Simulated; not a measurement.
Cost and result for the atomization energy of C$_{7}$H$_{14}$O, SMILES `C[C@H]1CC[C@@H](O)CC1` (22 atoms, 22 bonds).

```xyz
22

C    -0.702    1.521   -1.848
C    -0.701    0.564   -0.669
C    -0.061   -0.772   -1.029
C    -0.039   -1.735    0.150
C     0.649   -1.129    1.368
O     2.050   -1.016    1.176
C     0.020    0.211    1.729
C    -0.002    1.168    0.545
H    -1.186    2.467   -1.593
H     0.321    1.746   -2.164
H    -1.228    1.095   -2.707
H    -1.744    0.364   -0.384
H     0.963   -0.591   -1.388
H    -0.589   -1.226   -1.874
H     0.466   -2.667   -0.118
H    -1.068   -1.993    0.424
H     0.548   -1.814    2.215
H     2.208   -0.422    0.437
H    -1.007    0.034    2.069
H     0.567    0.646    2.570
H    -0.488    2.106    0.830
H     1.024    1.444    0.263
```

Total charge 0; spin multiplicity 1. The structure was optimised at the PBE0-D4/def2-TZVP level. It is one conformer, not always the lowest. Program: an electronic-structure code. All runs use 2 threads of an AMD EPYC 7R13 on a shared host and a share of an NVIDIA H100 80 GB. Times are those of one run each, without the atoms' runs, and a repeat can differ threefold. Electronic energies, without spin–orbit coupling; frozen cores. CCSD(T)/CBS adds CCSD(T) − MP2 in def2-TZVPP to the MP2 limit, and its time is that of the two runs behind it. T1 = 0.010. HSE06 is the plane-wave form, built on full-range PBE exchange.

CCSD(T)/CBS is a level of theory with its own doubt, some kJ/mol a heavy atom from the limit and from the frozen cores, so smaller differences don't rank the functionals.

```csv
level,functions,wall time
PBE0-D4/def2-TZVPP,444,2.4 s
revPBE-D4/def2-TZVPP,444,2.4 s
CCSD(T)/def2-SVP,182,2.5 s
BHLYP-D4/def2-TZVPP,444,2.8 s
PBE-QIDH/def2-TZVPP,444,3 s
HSE06-D4/def2-TZVPP,444,3 s
r2SCANh-D4/def2-TZVPP,444,3.1 s
B2PLYP/def2-TZVPP,444,3.5 s
PBE-D4/def2-TZVPP (with forces),444,3.7 s
ωB97M-V/def2-TZVPP (with forces),444,5 s
MP2/def2-QZVPP,876,13 s
CCSD(T)/def2-TZVPP,444,25 s
CCSD(T)/CBS(def2),–,37 s
```

Problem. What atomization energy does each give, and how far from CCSD(T)/CBS? (An estimate is asked.)

Solution. The program gave:
```
                           level  atomization (kcal/mol)  difference from CCSD(T)/CBS  per bond
              PBE0-D4/def2-TZVPP                  2179.8                         18.3       0.8
            revPBE-D4/def2-TZVPP                  2159.3                         -2.2      -0.1
                CCSD(T)/def2-SVP                  2082.3                        -79.2      -3.6
             BHLYP-D4/def2-TZVPP                  2107.5                        -54.0      -2.5
             PBE-QIDH/def2-TZVPP                  2163.2                          1.7       0.1
             HSE06-D4/def2-TZVPP                  2181.0                         19.5       0.9
           r2SCANh-D4/def2-TZVPP                  2158.0                         -3.5      -0.2
               B2PLYP/def2-TZVPP                  2137.9                        -23.6      -1.1
 PBE-D4/def2-TZVPP (with forces)                  2207.0                         45.5       2.1
ωB97M-V/def2-TZVPP (with forces)                  2167.8                          6.3       0.3
                  MP2/def2-QZVPP                  2171.9                         10.4       0.5
              CCSD(T)/def2-TZVPP                  2115.1                        -46.4      -2.1
               CCSD(T)/CBS(def2)                  2161.5                          0.0       0.0
```

In def2-TZVPP, CCSD(T) changes the Hartree–Fock value by +502.3 kcal/mol (the triples alone add +28.2 kcal/mol) and MP2 changes it by +531.9 kcal/mol; breaking electron pairs costs correlation energy, which Hartree–Fock lacks. From r2SCAN to r2SCAN0 (25 % exact exchange), in def2-TZVPP and without D4, the atomization energy moves by −21.2 kcal/mol: exact exchange takes away binding that semilocal exchange gives to molecules. At CCSD(T), def2-SVP lies −79.2 kcal/mol from the extrapolated value and def2-TZVPP −46.5 kcal/mol: correlation converges slowly with the basis, and small sets miss more of it in the bonded molecule than in its fragments.
